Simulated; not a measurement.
## What each rung costs, and what it gives

Saddle point of CH₃F₄Si, doublet (SiF₄ ([F][Si]([F])([F])[F]) + CH₃ → SiF₃ ([F][Si]([F])[F]) + CH₃F ([CH3][F]); bonds formed: F1–C6; bonds broken: F1–Si2), PBE0-D4/def2-TZVP structure:

```xyz
9
angstrom
F 0.7901 0.0489 0.0139
Si -0.0487 -1.0914 -1.1504
F 0.0514 -2.1881 -2.3085
F -0.8998 -1.8034 -0.0109
F -0.9776 0.0434 -1.7657
C 0.3161 1.1416 1.1912
H -0.2836 1.8368 0.6190
H -0.2229 0.5047 1.8800
H 1.2750 1.5075 1.5314
```

Barriers are electronic and count from the start structure reached by relaxing down the imaginary mode. Spin–orbit coupling is left out.

Basis: as named in each row; cores frozen in the correlated methods; orbitals are unrestricted. B3LYP uses VWN-RPA correlation. Extrapolation: Hartree–Fock as exp(−7.88 √X), correlation as X^−2.97.

Times are rough, for one single point on 4 threads of a shared host (AMD EPYC 7R13), with one NVIDIA H100 (or a share of it) where marked.

The estimate by CCSD(T) at an estimated basis limit (MP2 extrapolated from triple and quadruple zeta, plus CCSD(T) − MP2 in triple zeta) is 71.01 kcal/mol.

```json
{"method": "HF", "basis": "STO-3G", "time (s)": "under 1", "barrier (kcal/mol)": "56.25", "method less estimate": "-14.76"}
{"method": "PBE-D4", "basis": "STO-3G", "time (s)": "under 1", "barrier (kcal/mol)": "2.77", "method less estimate": "-68.24"}
{"method": "SPW92", "basis": "def2-SVP", "time (s)": "under 1", "barrier (kcal/mol)": "38.93", "method less estimate": "-32.08"}
{"method": "B3LYP-D4", "basis": "6-31G", "time (s)": "under 1", "barrier (kcal/mol)": "27.38", "method less estimate": "-43.63"}
{"method": "PBE-D4", "basis": "def2-SVP", "time (s)": "1", "barrier (kcal/mol)": "44.36", "method less estimate": "-26.65"}
{"method": "PBE0-D4", "basis": "def2-SVP", "time (s)": "1", "barrier (kcal/mol)": "54.98", "method less estimate": "-16.03"}
{"method": "SPW92", "basis": "def2-TZVPP", "time (s)": "1", "barrier (kcal/mol)": "44.99", "method less estimate": "-26.02"}
{"method": "PBE-D4", "basis": "def2-TZVPP", "time (s)": "2", "barrier (kcal/mol)": "50.71", "method less estimate": "-20.30"}
{"method": "BLYP-D4", "basis": "def2-TZVPP", "time (s)": "2", "barrier (kcal/mol)": "52.16", "method less estimate": "-18.85"}
{"method": "B3LYP-D4", "basis": "def2-TZVPP", "time (s)": "4", "barrier (kcal/mol)": "60.72", "method less estimate": "-10.29"}
{"method": "MP2", "basis": "def2-QZVPP", "time (s)": "4 (H100)", "barrier (kcal/mol)": "74.29", "method less estimate": "3.27"}
{"method": "BHLYP-D4", "basis": "def2-TZVPP", "time (s)": "4", "barrier (kcal/mol)": "72.43", "method less estimate": "1.42"}
{"method": "wB97M-V", "basis": "def2-SVP", "time (s)": "5", "barrier (kcal/mol)": "59.03", "method less estimate": "-11.98"}
{"method": "r2SCAN-D4", "basis": "def2-TZVPP", "time (s)": "6", "barrier (kcal/mol)": "60.64", "method less estimate": "-10.38"}
{"method": "PBE0-D4", "basis": "def2-TZVPP", "time (s)": "6", "barrier (kcal/mol)": "61.77", "method less estimate": "-9.24"}
{"method": "CAM-B3LYP-D4", "basis": "def2-TZVPP", "time (s)": "6", "barrier (kcal/mol)": "65.30", "method less estimate": "-5.72"}
{"method": "r2SCAN0-D4", "basis": "def2-TZVPP", "time (s)": "6", "barrier (kcal/mol)": "68.07", "method less estimate": "-2.95"}
{"method": "B2PLYP", "basis": "def2-TZVPP", "time (s)": "6", "barrier (kcal/mol)": "66.26", "method less estimate": "-4.75"}
{"method": "PBE-QIDH", "basis": "def2-TZVPP", "time (s)": "6", "barrier (kcal/mol)": "71.43", "method less estimate": "0.42"}
{"method": "RPA on PBE", "basis": "def2-TZVPP", "time (s)": "8", "barrier (kcal/mol)": "65.09", "method less estimate": "-5.92"}
{"method": "CCSD(T)", "basis": "def2-TZVPP", "time (s)": "8 (H100)", "barrier (kcal/mol)": "72.02", "method less estimate": "1.00"}
{"method": "B97M-V", "basis": "def2-TZVPP", "time (s)": "10", "barrier (kcal/mol)": "62.50", "method less estimate": "-8.51"}
{"method": "wB97X-V", "basis": "def2-TZVPP", "time (s)": "10", "barrier (kcal/mol)": "67.17", "method less estimate": "-3.85"}
{"method": "wB97M-V", "basis": "def2-TZVPP", "time (s)": "12", "barrier (kcal/mol)": "66.07", "method less estimate": "-4.94"}
{"method": "CCSD(T)", "basis": "def2-SVP", "time (s)": "21", "barrier (kcal/mol)": "67.83", "method less estimate": "-3.19"}
```

All methods are single points on the PBE0-D4 structures.

No T1 diagnostic of these runs exceeds 0.025. ⟨S²⟩ of the unrestricted Hartree–Fock references: 0.75 to 0.77 (a pure state has 0.75).

Radical steps of this kind take place in plasma deposition and etching.

Labels in which every atom is bracketed show which atoms are joined, not bond orders.
